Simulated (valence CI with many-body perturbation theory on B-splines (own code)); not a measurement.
Basis-set convergence for Lr³¹⁺

Computed by relativistic CI+MBPT: four valence electrons over a frozen Dirac-Fock core [Xe] 4f14, a basis of 7 s, 7 p, 8 d, 6 f, 4 g, 1 h functions for each j, with the one-electron correlation potential Σ1, the two-electron term Σ2, the three-electron term Σ3, Breit, model QED; selected CI, second order for the rest, scaled by the run's own slope (own B-spline code, finite nucleus).

The last digits are not significant, and no measured levels were compared; by estimate large intervals hold to a few tenths of a per cent, small ones and those within an open d or f shell to about a per cent. Only levels of the ground parity were solved; by the run's estimate the other parity begins above the list, which can be wrong where configurations are misplaced.

The reference run has the lowest level (5d3/2^4) J=0 and an ionisation energy of 985.709 eV. Its largest variational space holds 18125 state functions.

Levels are named by their leading jj configuration (3d3/2^4 stands for four electrons in 3d with j = 3/2), which in mixed levels can hold well under half, so a name can repeat and another be missing. Letters in brackets count levels of one name in rising energy.

Changed runs:
A. basis 6 s, 6 p, 5 d, 5 f, 1 g
B. basis 5 s, 5 p, 4 d, 4 f

Excitation energies of the reference run in cm⁻¹, and shifts in cm⁻¹:

```tsv
Level	Reference	A	B
(5d3/2^3 5d5/2) J=1	165781	-253	-542
(5d3/2^3 5d5/2) J=4	195098	-42	+396
(5d3/2^3 5d5/2) J=2	199930	-122	+441
(5d3/2^3 5d5/2) J=3	206927	-82	+624
(5d3/2^2 5d5/2^2) J=2 [a]	351969	-300	-233
(5d3/2^2 5d5/2^2) J=0 [a]	352039	-284	-624
(5d3/2^2 5d5/2^2) J=4 [a]	360397	-265	-182
(5d3/2^2 5d5/2^2) J=3 [a]	362539	-306	-124
(5d3/2^2 5d5/2^2) J=5	373505	-172	+376
(5d3/2^2 5d5/2^2) J=1	382009	-175	+538
(5d3/2^2 5d5/2^2) J=6	382278	-87	+692
(5d3/2^2 5d5/2^2) J=3 [b]	389255	-115	+886
Ionisation energy (eV)	985.709	-0.072	-0.155
```

Run times: 3 timed runs behind this needed 53 to 77 s of wall time each, on one thread of Arm Neoverse V1. The hosts were shared, so the times are rough.
